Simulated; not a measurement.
The gradient vanishes at this geometry of WH4 (point group Cs).

```xyz
5

W      0.2878     0.0102    -0.3258
H      1.7929     0.0016     0.5046
H     -0.5470     1.4833    -0.4113
H     -1.0094    -0.0255     0.7167
H     -0.5243    -1.4695    -0.4840
```
Charge 0, spin multiplicity 1.

Task: Is this stationary point a minimum or a saddle point for r2SCAN/def2-TZVP with def2 ECPs, unrestricted as run? Give the evidence from the Hessian.

Result: Minimum. Vibrational wavenumbers (cm⁻¹): 360, 655, 767, 839, 918, 1959, 2000, 2002, 2083. At this level the state lies 81.8 kJ/mol above the end found at multiplicity 3. With <S²> = 1.00, this M_S = 0 solution mixes singlet and triplet and is not a pure singlet. Spin–orbit coupling is left out, which matters for heavy atoms.
